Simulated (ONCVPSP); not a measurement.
## osmium (Os): ONCV pseudisation with PBEsol, scalar-relativistic reference atom.

Input for ONCVPSP 4.0.1:

```
# ATOM AND REFERENCE CONFIGURATION
# atsym  z   nc   nv     iexc    psfile
  Os 76.00   10    4  -116133      upf
#
#   n    l    f
    1    0    2.00
    2    0    2.00
    2    1    6.00
    3    0    2.00
    3    1    6.00
    3    2   10.00
    4    0    2.00
    4    1    6.00
    4    2   10.00
    4    3   14.00
    5    0    2.00
    5    1    6.00
    5    2    6.00
    6    0    2.00
#
# PSEUDOPOTENTIAL AND OPTIMIZATION
# lmax
    3
#
#   l,   rc,      ep,       ncon, nbas, qcut
    0    1.80    0.00    4    9    6.50
    1    2.00    0.00    3    7    8.30
    2    1.85    0.00    4    8    6.60
    3    1.70    0.06    5    8    7.40
#
# LOCAL POTENTIAL
# lloc, lpopt,  rc(5),   dvloc0
    4    5    1.10    2.00
#
# VANDERBILT-KLEINMAN-BYLANDER PROJECTORs
# l, nproj, debl
    0    2    2.30
    1    2    3.40
    2    2    1.50
    3    2    2.20
#
# MODEL CORE CHARGE
# icmod, fcfact, rcfact
    3    2.00    1.15
#
# LOG DERIVATIVE ANALYSIS
# epsh1, epsh2, depsh
   -5.00    5.00    0.04
#
# OUTPUT GRID
# rlmax, drl
    6.00    0.01
#
# TEST CONFIGURATIONS
# ncnf
    4
# nvcnf
#   n    l    f
    4
    5    0    2.00
    5    1    6.00
    5    2    6.00
    6    0    1.00
#
    4
    5    0    2.00
    5    1    6.00
    5    2    6.00
    6    0    0.00
#
    4
    5    0    2.00
    5    1    6.00
    5    2    5.00
    6    0    0.00
#
    4
    5    0    2.00
    5    1    6.00
    5    2    6.00
    6    0    1.50
#
```

Command:

```bash
oncvpsp.x < Os.dat > Os.out
```

Output (shortened: citation, most of the input echo, consistency checks and plot data are left out):

```
ONCVPSP  (Optimized Norm-Conservinng Vanderbilt PSeudopotential)
scalar-relativistic version 4.0.1

#   n    l    f        energy (Ha)
    1    0    2.00    -2.7140882E+03
    2    0    2.00    -4.7269285E+02
    2    1    6.00    -4.1160494E+02
    3    0    2.00    -1.0999479E+02
    3    1    6.00    -9.2062085E+01
    3    2   10.00    -7.2032676E+01
    4    0    2.00    -2.3200449E+01
    4    1    6.00    -1.7319025E+01
    4    2   10.00    -1.0021511E+01
    4    3   14.00    -1.9117655E+00
    5    0    2.00    -3.3661930E+00
    5    1    6.00    -1.8691325E+00
    5    2    6.00    -2.3100170E-01
    6    0    2.00    -2.2739592E-01

Reference configufation results
  iterations    27
  all-electron total energy (Ha)   -1.72489087D+04

Begin loop to  construct optimized pseudo wave functions
and semi-local pseudopoentials for all angular momenta

Calculating optimized projector #   1

 for l=   0

    Fraction of norm inside rc  0.979019
    Optimizing pswf for qcut=   6.51 a_B^-1,  ecut=  21.18 Ha
    Residual kinetic energy error=  8.43D-06 Ha

    Energy error per electron        Cutoff
         Ha          eV             Ha
         0.01000     0.27211        8.18
         0.00100     0.02721       14.77
         0.00010     0.00272       18.14
         0.00001     0.00027       20.97

Calculating optimized projector #   2

 for l=   0

    Fraction of norm inside rc  0.103061
    Optimizing pswf for qcut=   6.51 a_B^-1,  ecut=  21.18 Ha
    Residual kinetic energy error=  2.00D-05 Ha

    Energy error per electron        Cutoff
         Ha          eV             Ha
         0.01000     0.27211        5.50
         0.00100     0.02721       14.77
         0.00010     0.00272       18.78
         0.00001     0.00027       27.70

   Wellstate for l =  1  n =  7
     eigenvalue =   1.5309
     asymptotic potential =   2.0309
     half-point radius =  3.7293

Calculating optimized projector #   1

 for l=   1

    Fraction of norm inside rc  0.963303
    Optimizing pswf for qcut=   8.31 a_B^-1,  ecut=  34.51 Ha
    Residual kinetic energy error=  9.86D-09 Ha

    Energy error per electron        Cutoff
         Ha          eV             Ha
         0.01000     0.27211       10.18
         0.00100     0.02721       12.64
         0.00010     0.00272       17.80
         0.00001     0.00027       25.08

Calculating optimized projector #   2

 for l=   1

    Fraction of norm inside rc  0.170824
    Optimizing pswf for qcut=   8.31 a_B^-1,  ecut=  34.51 Ha
    Residual kinetic energy error=  2.23D-08 Ha

    Energy error per electron        Cutoff
         Ha          eV             Ha
         0.01000     0.27211        9.44
         0.00100     0.02721       12.31
         0.00010     0.00272       21.70
         0.00001     0.00027       26.52

   Wellstate for l =  2  n =  6
     eigenvalue =   1.2690
     asymptotic potential =   1.7690
     half-point radius =  3.0096

Calculating optimized projector #   1

 for l=   2

    Fraction of norm inside rc  0.606125
    Optimizing pswf for qcut=   6.61 a_B^-1,  ecut=  21.85 Ha
    Residual kinetic energy error=  1.38D-05 Ha

    Energy error per electron        Cutoff
         Ha          eV             Ha
         0.01000     0.27211       12.72
         0.00100     0.02721       16.40
         0.00010     0.00272       19.39
         0.00001     0.00027       23.73

Calculating optimized projector #   2

 for l=   2

    Fraction of norm inside rc  0.201664
    Optimizing pswf for qcut=   6.61 a_B^-1,  ecut=  21.85 Ha
    Residual kinetic energy error=  1.86D-05 Ha

    Energy error per electron        Cutoff
         Ha          eV             Ha
         0.01000     0.27211       13.58
         0.00100     0.02721       17.33
         0.00010     0.00272       20.04
         0.00001     0.00027       23.62

   Wellstate for l =  3  n =  5
     eigenvalue =   0.0600
     asymptotic potential =   0.5600
     half-point radius = 43.1771

   Wellstate for l =  3  n =  6
     eigenvalue =   2.2600
     asymptotic potential =   2.7600
     half-point radius =  3.4221

Calculating optimized projector #   1

 for l=   3

    Fraction of norm inside rc  0.000003
    Optimizing pswf for qcut=   7.41 a_B^-1,  ecut=  27.45 Ha
    Residual kinetic energy error=  4.78D-08 Ha

    Energy error per electron        Cutoff
         Ha          eV             Ha
         0.01000     0.27211        0.02
         0.00100     0.02721        0.14
         0.00010     0.00272        0.39
         0.00001     0.00027        1.48

Calculating optimized projector #   2

 for l=   3

    Fraction of norm inside rc  0.233651
    Optimizing pswf for qcut=   7.41 a_B^-1,  ecut=  27.45 Ha
    Residual kinetic energy error=  1.28D-01 Ha

    Energy error per electron        Cutoff
         Ha          eV             Ha
         0.01000     0.27211       92.40
         0.00100     0.02721      112.04
         0.00010     0.00272      122.62
         0.00001     0.00027      147.86

Construct Vanderbilt / Kleinmman-Bylander projectors

B matrix Hermiticity error, ll=   0
   1   2    4.8006E-04

  Orthonormal projector coefficients  1.1914E+01  1.9450E+00

B matrix Hermiticity error, ll=   1
   1   2   -5.0772E-04

  Orthonormal projector coefficients  8.3388E+00  1.1927E+00

B matrix Hermiticity error, ll=   2
   1   2    2.1430E-04

  Orthonormal projector coefficients  5.4066E+00  6.8713E-01

B matrix Hermiticity error, ll=   3
   1   2    7.0911E-07

  Orthonormal projector coefficients -2.1176E+01  2.5768E+00

Model core correction analysis
  based on d2Exc/dn_idn_j

d2excae - all-electron derivatives

   -2.844130D-02   -2.478519D-02   -1.182404D-02   -1.697270D-03
   -2.478524D-02   -2.455529D-02   -1.508148D-02   -2.602285D-03
   -1.182412D-02   -1.508152D-02   -1.744185D-02   -1.121061D-02
   -1.697265D-03   -2.602180D-03   -1.120894D-02   -2.366008D-02

d2excps - pseudofunction derivatives with no core correction

   -5.111969D-02   -3.533710D-02   -1.422834D-02   -3.693048D-03
   -3.533796D-02   -3.207203D-02   -1.747223D-02   -3.416950D-03
   -1.422864D-02   -1.747240D-02   -1.855253D-02   -1.137435D-02
   -3.694093D-03   -3.416895D-03   -1.137267D-02   -2.383742D-02

rms 2nd derivative error    7.189942E-03

rmatch, rhocmatch    0.8842   12.7729

Teter function model core charge with specified parameters

d2excps - pseudofunction derivatives with core correction

   -3.933121D-02   -3.046466D-02   -1.323565D-02   -2.695791D-03
   -3.046489D-02   -2.929616D-02   -1.685727D-02   -3.044019D-03
   -1.323582D-02   -1.685738D-02   -1.844045D-02   -1.130157D-02
   -2.695860D-03   -3.043927D-03   -1.129990D-02   -2.375108D-02

rms 2nd derivative error    3.702025E-03

Pseudoatom total energy  -92.421431

Diagnostic tests using Vanderbilt-Kleinman-Bylander pseudopotentials
  1 or more projectors used as specified by nproj input data

   l    rcore       rmatch      e in        delta e   norm test  slope test

   0   1.8018974   1.8566069  -3.3661930   0.0000031   1.0002395   1.0002179
   0   1.8018974   1.8566069  -0.2273959   0.0000027   1.0000374   1.0000298

   1   2.0067520   2.0676814  -1.8691325   0.0000004   1.0001642   1.0001590
   1   2.0067520   2.0676814   1.5308675   0.0000368   1.0001857   1.0001857

   2   1.8566069   1.9129775  -0.2310017   0.0000006   1.0000802   1.0000929
   2   1.8566069   1.9129775   1.2689983   0.0000111   1.0002998   1.0002998

   3   1.7074509   1.7592928   0.0600000   0.0000270   1.0006787   1.0006787
run_diag: lschvkbbe ERROR   2   4   3  60  2.26000000E+00  1.98400000E+00
   3   1.7074509   1.7592928   2.2600000  -0.2760000   1.5818975   3.1105889

 Testing for bound ghosts
   n   l    E NL Schr. Eq   E Basis Diag.   E Cutoff

   1   0       -3.366190       -3.366189    108.35
   2   0       -0.227393       -0.201792    108.35

   2   1       -1.869132       -1.869127     55.84

   3   2       -0.231001       -0.228586     99.89

       3                       -0.387678    131.78  WARNING - GHOST(-)

 Testing for highly-localized positive-energy ghosts
       l    <radius>/rc     E Basis Diag.   E Cutoff

Test configuration 0

   n   l     f        eae           eps        diff
   1   0  2.0000-2714.08824942
   2   0  2.0000 -472.69284873
   2   1  6.0000 -411.60494081
   3   0  2.0000 -109.99478727
   3   1  6.0000  -92.06208507
   3   2 10.0000  -72.03267607
   4   0  2.0000  -23.20044931
   4   1  6.0000  -17.31902489
   4   2 10.0000  -10.02151131
   4   3 14.0000   -1.91176550
   5   0  2.0000   -3.36619298   -3.36618989    3.08D-06
   5   1  6.0000   -1.86913249   -1.86913208    4.04D-07
   5   2  6.0000   -0.23100170   -0.23100108    6.14D-07
   6   0  2.0000   -0.22739592   -0.22739326    2.67D-06

    Total energies and differences
      AE_ref= -1.72489087D+04  AE_tst= -1.72489087D+04  dif=  0.00D+00
      PS_ref= -9.24214309D+01  PS_tst= -9.24214309D+01  dif=  9.24D-13
      PSP excitation error= -9.24D-13

Test configuration 1

   n   l     f        eae           eps        diff
   1   0  2.0000-2714.38579469
   2   0  2.0000 -472.98815390
   2   1  6.0000 -411.90030764
   3   0  2.0000 -110.29047731
   3   1  6.0000  -92.35777797
   3   2 10.0000  -72.32819008
   4   0  2.0000  -23.49634127
   4   1  6.0000  -17.61488609
   4   2 10.0000  -10.31726651
   4   3 14.0000   -2.20752233
   5   0  2.0000   -3.66254176   -3.66419994   -1.66D-03
   5   1  6.0000   -2.16648932   -2.16693591   -4.47D-04
   5   2  6.0000   -0.52123334   -0.52115408    7.93D-05
   6   0  1.0000   -0.48468018   -0.48481566   -1.35D-04

    Total energies and differences
      AE_ref= -1.72489087D+04  AE_tst= -1.72485550D+04  dif=  3.54D-01
      PS_ref= -9.24214309D+01  PS_tst= -9.20675592D+01  dif=  3.54D-01
      PSP excitation error= -1.84D-04

Test configuration 2

   n   l     f        eae           eps        diff
   1   0  2.0000-2714.72317134
   2   0  2.0000 -473.32248145
   2   1  6.0000 -412.23472805
   3   0  2.0000 -110.62501229
   3   1  6.0000  -92.69231756
   3   2 10.0000  -72.66253363
   4   0  2.0000  -23.83101156
   4   1  6.0000  -17.94950705
   4   2 10.0000  -10.65173201
   4   3 14.0000   -2.54186363
   5   0  2.0000   -3.99678512   -4.00104485   -4.26D-03
   5   1  6.0000   -2.50101650   -2.50227890   -1.26D-03
   5   2  6.0000   -0.84361046   -0.84348772    1.23D-04

    Total energies and differences
      AE_ref= -1.72489087D+04  AE_tst= -1.72479324D+04  dif=  9.76D-01
      PS_ref= -9.24214309D+01  PS_tst= -9.14445443D+01  dif=  9.77D-01
      PSP excitation error= -6.50D-04

Test configuration 3

   n   l     f        eae           eps        diff
   1   0  2.0000-2715.23058868
   2   0  2.0000 -473.83172286
   2   1  6.0000 -412.74397729
   3   0  2.0000 -111.13164275
   3   1  6.0000  -93.19895102
   3   2 10.0000  -73.16965769
   4   0  2.0000  -24.33659549
   4   1  6.0000  -18.45507724
   4   2 10.0000  -11.15731615
   4   3 14.0000   -3.04646277
   5   0  2.0000   -4.49373108   -4.49875107   -5.02D-03
   5   1  6.0000   -2.98813668   -2.99018680   -2.05D-03
   5   2  5.0000   -1.28683189   -1.28694359   -1.12D-04

    Total energies and differences
      AE_ref= -1.72489087D+04  AE_tst= -1.72468712D+04  dif=  2.04D+00
      PS_ref= -9.24214309D+01  PS_tst= -9.03831002D+01  dif=  2.04D+00
      PSP excitation error= -8.12D-04

Test configuration 4

   n   l     f        eae           eps        diff
   1   0  2.0000-2714.23149776
   2   0  2.0000 -472.83507666
   2   1  6.0000 -411.74719579
   3   0  2.0000 -110.13722605
   3   1  6.0000  -92.20452507
   3   2 10.0000  -72.17502927
   4   0  2.0000  -23.34299596
   4   1  6.0000  -17.46155842
   4   2 10.0000  -10.16399792
   4   3 14.0000   -2.05426716
   5   0  2.0000   -3.50906568   -3.50978411   -7.18D-04
   5   1  6.0000   -2.01257907   -2.01276101   -1.82D-04
   5   2  6.0000   -0.37150372   -0.37146040    4.33D-05
   6   0  1.5000   -0.35270849   -0.35275902   -5.05D-05

    Total energies and differences
      AE_ref= -1.72489087D+04  AE_tst= -1.72487640D+04  dif=  1.45D-01
      PS_ref= -9.24214309D+01  PS_tst= -9.22767042D+01  dif=  1.45D-01
      PSP excitation error= -6.51D-05
```

Note: ghosts flagged at negative energy: f at -10.5 eV; no localised positive-energy state flagged. A true bound ghost makes a file unfit for plane-wave use.

The run took about 4.1 s on one core of a shared server CPU.
